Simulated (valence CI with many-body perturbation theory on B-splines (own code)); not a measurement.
## Questions on Cm62+

Method: configuration interaction combined with many-body perturbation theory (CI+MBPT): six valence electrons over a frozen Dirac-Fock core [Ar] 3d10, a basis of 9 s, 9 p, 8 d, 6 f, 3 g, 1 h functions for each j, with the one-electron correlation potential Σ1, the two-electron term Σ2, the three-electron term Σ3, Breit, model QED; selected CI, second order for the rest, scaled by the run's own slope (own B-spline code, finite nucleus).

The last digits are not significant, and no measured levels were compared; by estimate large intervals hold to a few tenths of a per cent, small ones and those within an open d or f shell to about a per cent. Among the levels kept, up to 680 cm⁻¹ of a level comes from second order outside the variational space, and about a tenth of that is noise between levels of different J, which matters for small intervals.

Levels are named by their leading jj configuration (3d3/2^4 stands for four electrons in 3d with j = 3/2), which in mixed levels can hold well under half, so a name can repeat and another be missing.

Rates and lifetimes use the calculated energies. Strong lines usually hold to 10 to 20 %, long lifetimes can be off by a factor of two.

Task: What is the ground level?

Result: (4s^2 4p1/2^2 4p3/2^2) J=2, composition 67 % 4s2 4p4 3P + 32 % 4s2 4p4 1D, g = 1.330.

Task: Among levels below 5424.4 × 10³ cm⁻¹, which E1 lines absorb most strongly from the ground level?

Result: to (4s^2 4p1/2 4p3/2^2 4d3/2) J=3 at 1.924 nm, f = 0.736; to (4s^2 4p1/2 4p3/2^2 4d3/2) J=2 at 1.917 nm, f = 0.623; to (4s^2 4p1/2^2 4p3/2 4d5/2) J=3 at 3.690 nm, f = 0.472.

Task: What are the static dipole polarisabilities of the lowest levels?

Result: (4s^2 4p1/2^2 4p3/2^2) J=2 0.00966; (4s^2 4p1/2^2 4p3/2^2) J=0 0.00966 bohr³, of which the core gives 0.000567.

Task: What is the ionisation energy?

Result: 4241.8 eV; NIST lists 4239 ± 15 eV (theoretical).

Task: Name the longest-lived excited levels whose lifetime is computed, and their main decay.

Result: (4s^2 4p1/2^2 4p3/2 4d3/2) J=0 at 1930.5 × 10³ cm⁻¹ lives 1.02 s, mostly by M2 to (4s^2 4p1/2^2 4p3/2^2) J=2; (4s^2 4p1/2^2 4p3/2^2) J=0 at 104.44 × 10³ cm⁻¹ lives 103 ms, mostly by E2 to (4s^2 4p1/2^2 4p3/2^2) J=2; (4s^2 4p1/2^2 4p3/2 4d5/2) J=4 at 2541.1 × 10³ cm⁻¹ lives 402 ns, mostly by M1 to (4s^2 4p1/2^2 4p3/2 4d3/2) J=3.

Task: How well does LS coupling describe the low levels?

Result: Among the lowest 20 levels the leading LS term, summed over configurations, holds 50 % on average. For single configurations the figures are 49 % in LS and 97 % in jj coupling. Terms mix most in the J = 2 level at 4557.6 × 10³ cm⁻¹, where the leading one holds 22 %.

Task: Where does the other parity begin?

Result: At (4s^2 4p1/2^2 4p3/2 4d3/2) J=2, 1894.9 × 10³ cm⁻¹.

Cost: the calculation behind this took 14 min (wall time) on one thread of Intel Xeon at 2.3 GHz. The host was shared with other jobs, which can slow a run.
